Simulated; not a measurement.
A set of 12 reactions (redistribution), with CCSD(T)/CBS values in kJ/mol:

```
                                                                                             reaction      ΔE
                               `F[CH2][SnH2][Cl]` + `C#[C][GaH2]` → `F[CH2][SnH3]` + `C#[C][GaH][Cl]`   -30.9
                              `[F][GaH][SH]` + `CB([SiH3])[SiH3]` → `[SiH3][GaH][SH]` + `CB(F)[SiH3]`   -89.5
                                                `CB(S)O[SiH3]` + `OB(F)F` → `CB(O)S` + `FB(F)O[SiH3]`    -1.6
                          `[Cl][Sc]([Cl])[Cl]` + `N[SiH2]CCF` → `[NH2][Sc]([Cl])[Cl]` + `FCC[SiH2]Cl`    44.6
                              `[F][AlH][SiH2]Cl` + `C[NH][AlH2]` → `C[NH][AlH][F]` + `[AlH2][SiH2]Cl`     2.9
                        `[SiH3]B(Cl)[SeH]` + `OC(F)[SiH](F)F` → `OC(F)B([SiH3])Cl` + `F[SiH](F)[SeH]`     7.1
                                    `C[O][GeH2][CH3]` + `[SnH3][I]` → `C[O][GeH2][I]` + `[CH3][SnH3]`    44.3
                                `C[AsH][SiH3]` + `[F][AlH][F]` → `[SiH3][AsH2]` + `[CH3][Al]([F])[F]`   -40.9
                `[GeH3][Te][GeH3]` + `[CH3][Al]1[CH]=[CH]1` → `[GeH3][Al]1[CH]=[CH]1` + `C[Te][GeH3]`    69.7
          `N[SiH](O)[Si](N)(Cl)Cl` + `N[SiH2][O][SnH3]` → `N[SiH](O)[SnH3]` + `N[SiH2]O[Si](N)(Cl)Cl`  -115.6
                             `[NH2][In]([NH2])[Br]` + `[CH3][ZnH]` → `[NH2][InH][Br]` + `N[CH2][ZnH]`   113.5
`C[O][Ga]([OH])[O]C` + `[Cl][Hf]([Cl])([Cl])[Br]` → `C[O][Ga]([OH])[Br]` + `C[O][Hf]([Cl])([Cl])[Cl]`   -73.8
```

Program: an electronic-structure code. Geometries: PBE0-D4/def2-TZVP. ΔE: electronic, gas phase. CCSD(T)/CBS is the MP2 limit (def2-TZVPP, def2-QZVPP) plus CCSD(T) − MP2 in def2-TZVPP, frozen cores. This one scheme is used for every species. DFT in def2-TZVPP. B3LYP here is the variant with VWN-RPA as its local correlation; programs differ in this. def2 core potentials past Kr. For As, Br, Ga, Ge, Hf, I, In, Sc, Se, Sn, Te outer-core shells are correlated without core-valence functions, which leaves a few kJ/mol of doubt a bond. Scalar relativity is left out up to krypton. Each species was taken in one conformer, which may not be the lowest.

Problem. Give the mean, mean absolute and largest difference (level minus CCSD(T)/CBS, kJ/mol) for: PBE-D4, PBE0-D4, B3LYP-D4, ωB97X-V, ωB97M-V, B2PLYP, PBE, B3LYP, HF/def2-TZVPP, SCS-MP2/def2-TZVPP, CCSD(T)/def2-TZVPP, HF/def2-QZVPP, MP2/def2-QZVPP, CCSD/CBS(def2). (Best estimate.)

Solution. The calculation gave: 
```json
{"level": "PBE-D4", "mean": "-1.7", "mean absolute": "4.5", "largest": "-13.3"}
{"level": "PBE0-D4", "mean": "-2.3", "mean absolute": "2.9", "largest": "-14.1"}
{"level": "B3LYP-D4", "mean": "-1.7", "mean absolute": "2.7", "largest": "-11.4"}
{"level": "ωB97X-V", "mean": "-1.8", "mean absolute": "3.8", "largest": "-12.9"}
{"level": "ωB97M-V", "mean": "-2.7", "mean absolute": "4.2", "largest": "-11.7"}
{"level": "B2PLYP", "mean": "-1.4", "mean absolute": "2.4", "largest": "-5.6"}
{"level": "PBE", "mean": "-2.5", "mean absolute": "4.9", "largest": "-13.6"}
{"level": "B3LYP", "mean": "-3.0", "mean absolute": "3.6", "largest": "-11.7"}
{"level": "HF/def2-TZVPP", "mean": "-2.7", "mean absolute": "7.8", "largest": "-15.0"}
{"level": "SCS-MP2/def2-TZVPP", "mean": "0.0", "mean absolute": "2.9", "largest": "-6.3"}
{"level": "CCSD(T)/def2-TZVPP", "mean": "-1.7", "mean absolute": "2.8", "largest": "-8.6"}
{"level": "HF/def2-QZVPP", "mean": "-2.0", "mean absolute": "7.8", "largest": "15.8"}
{"level": "MP2/def2-QZVPP", "mean": "1.6", "mean absolute": "3.2", "largest": "8.5"}
{"level": "CCSD/CBS(def2)", "mean": "-0.7", "mean absolute": "1.6", "largest": "-4.1"}
```

The largest T1 diagnostic in the set is 0.014, for `[NH2][Sc]([Cl])[Cl]` (customary mark 0.02).

CCSD(T)/CBS is a level of theory with its own doubt, and the functionals carry their triple-zeta basis error, so these figures describe this set and don't rank the functionals.

Wall-clock times of runs on species here (4 to 13 atoms): PBE-D4/def2-TZVPP single point (48 runs), 0.8 to 10 s each on 2 to 4 threads, plus one NVIDIA H100 GPU for 4 of the runs; B3LYP-D4/def2-TZVPP single point (48 runs), 1.1 to 19 s each on 2 to 4 threads, plus one NVIDIA H100 GPU for 4 of the runs; wB97X-V/def2-TZVPP single point (48 runs), 1.9 to 27 s each on 2 to 4 threads, plus one NVIDIA H100 GPU for 4 of the runs; MP2/def2-QZVPP single point (43 runs), 4.1 to 59 s each on 2 to 4 threads, plus one NVIDIA H100 GPU for 5 of the runs; PBE0-D4/def2-TZVP relaxation (48 runs), 3.7 s to 3.9 min each on 2 to 4 threads, plus one NVIDIA H100 GPU for 6 of the runs; PBE0-D4/def2-TZVP vibrational analysis (36 runs), 20 s to 9.2 min each on 2 to 4 threads, plus one NVIDIA H100 GPU for 2 of the runs. They ran on various AMD EPYC, Arm Neoverse and Intel Xeon processors (where recorded). Some hosts and some GPUs were shared, so the times are rough. The program was a development build.
